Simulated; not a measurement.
Task: All-electron atom: Pa68.625+ in [Ar] 3d(3/2: 4, 5/2: 0.375) (fractional occupations, a model configuration). Method: Dirac Kohn-Sham, BLYP, spin-unpolarised, spherical densities, finite nucleus; Fermi nuclear charge, rms radius 5.6995 fm; computed with a radial shooting solver on a logarithmic mesh with Libxc functionals. Some entries of the table are withheld. Estimate them.

orbital,occ.,eigenvalue (hartree),<1/r> (bohr^-1)
1s1/2,2,-4332.455,120.1
2s1/2,2,-958.1701,30.47
2p1/2,2,-932.6516,(1)
2p3/2,4,-797.9946,(2)
3s1/2,2,-363.3884,(3)
3p1/2,2,-352.9112,(4)
3p3/2,4,-318.6253,(5)
3d3/2,4,(6),9.321
3d5/2,0.375,(7),8.894

Result: 
(1) 2p1/2 <1/r> (bohr^-1): 30.41
(2) 2p3/2 <1/r> (bohr^-1): 22.63
(3) 3s1/2 <1/r> (bohr^-1): 11.64
(4) 3p1/2 <1/r> (bohr^-1): 11.55
(5) 3p3/2 <1/r> (bohr^-1): 9.459
(6) 3d3/2 eigenvalue (hartree): -303.6514
(7) 3d5/2 eigenvalue (hartree): -296.3233

Cost: the run behind this took 0.07 s (wall time) on one thread (processor not recorded).
